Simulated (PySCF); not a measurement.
Species: Tc(NCO)(CO)5, C6NO6Tc (singlet state).
Bonds: Tc1–N2, Tc1–C5, Tc1–C7, Tc1–C9, Tc1–C11, Tc1–C13, N2–C3, C3–O4, C5–O6, C7–O8, C9–O10, C11–O12, C13–O14.

Level of theory: PBE0-D3(BJ)/def2-SVP geometry optimisation, gas phase, def2 core potentials past Kr in PySCF.

Give the optimised bond lengths and angles.

```
                   bond  length (Å)
                 Tc1–N2       2.080
                 Tc1–C5       1.936
Tc1–C7 and 3 like bonds       2.001
                  N2–C3       1.191
                  C3–O4       1.184
                  C5–O6       1.146
 C7–O8 and 3 like bonds       1.134
```

Bonds in one row agree within 0.01 Å and their mean is given. A selection of angles:
```
     angle  degrees
 N2–Tc1–C5    179.9
 N2–Tc1–C7     87.3
 C5–Tc1–C7     92.8
 C7–Tc1–C9    174.5
C7–Tc1–C11     89.9
 Tc1–N2–C3    177.8
  N2–C3–O4    179.7
 Tc1–C5–O6    179.9
 Tc1–C7–O8    178.6
Tc1–C9–O10    178.5
```

The C–Tc distances run from 1.936 Å (Tc1–C5) to 2.001 Å (Tc1–C13), a spread of 0.065 Å. The 6 C–O bonds span 1.134 Å (C13–O14) to 1.184 Å (C3–O4), a spread of 0.050 Å. Tc1 (technetium bonded to 5 C and N) is octahedral (the three widest angles are 179.9°, 174.5° and 173.9°, the others run from 86.9° to 93.1°).

PBE0-D3(BJ)/def2-SVP frequencies: not computed here.

The PBE0-D3(BJ)/def2-SVP geometry optimisation behind this (14 atoms in its input) took 4.3 min on one thread of Arm Neoverse V2, with a peak memory of 1.2 GiB. The host was shared with other jobs, which can slow a run.
